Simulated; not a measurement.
Reactions of `FCS[SiH3]`.

Isolated molecules relaxed with PBE0-D4/def2-TZVP; ΔE leaves out vibrations. CBS: MP2 limit from def2 TZ/QZ plus the TZ coupled-cluster correction, frozen cores. This one scheme is used for every species. Functionals use def2-TZVPP. For Br, Ga, Ge outer-core shells are correlated without core-valence functions, which leaves a few kJ/mol of doubt a bond. Scalar relativity is left out up to krypton. One conformer a species, not always the lowest. Close contacts that the SMILES don't draw, and that count in the energies: Al···F 1.96 Å in `FC[S][AlH][F]`.

```csv
reaction,HF/CBS(def2) (eV),B2PLYP (eV)
`FCS[SiH3]` + NH₃ → `NCS[SiH3]` + H–F,0.06,0.00
`FCS[SiH3]` + `[OH][Al]([OH])[Br]` → `[OH][Al]([Br])[O][SiH3]` + `FCS`,-0.84,-0.61
`FCS[SiH3]` + `C[SiH2]N` → `C[SiH2]NCF` + `[SiH3]S`,-0.22,-0.17
`FCS[SiH3]` + `N[SiH](N)Cl` → `N[SiH](Cl)N[SiH3]` + `FCS`,-0.08,-0.01
`FCS[SiH3]` + `[F][AlH][SH]` → `FC[S][AlH][F]` + `[SiH3]S`,-0.10,-0.11
`FCS[SiH3]` + `CC#CS` → `CC#CS[SiH3]` + `FCS`,-0.07,-0.08
`FCS[SiH3]` + `[OH][GeH]` → `[SiH3][O][GeH]` + `FCS`,-0.67,-0.45
`FCS[SiH3]` + H₂O → `OCS[SiH3]` + H–F,0.10,0.03
`FCS[SiH3]` + `[OH][Ga]([OH])[OH]` → `[OH][Ga]([OH])[O][SiH3]` + `FCS`,-0.75,-0.53
`FCS[SiH3]` + `[OH][Ga]([Cl])[Cl]` → `[SiH3][O][Ga]([Cl])[Cl]` + `FCS`,-0.73,-0.50
```

Question: Give the CCSD(T)/CBS values in the same order. (Estimate.)

Answer: Computed: -0.11, -0.57, -0.14, -0.01, -0.15, -0.07, -0.41, -0.02, -0.48, -0.47 eV.

Largest T1 diagnostic: 0.016, for `[OH][GeH]`.

Wall times of runs on species here (2 to 13 atoms): PBE0-D4/def2-TZVPP single point (24 runs), 0.15 to 6 s each; PBE0-D4/def2-TZVP vibrational analysis (20 runs), 0.8 s to 3 min each. They ran on 2 to 4 threads of various AMD EPYC, Arm Neoverse and Intel Xeon processors (where recorded). Some hosts were shared, and the program was a development build.
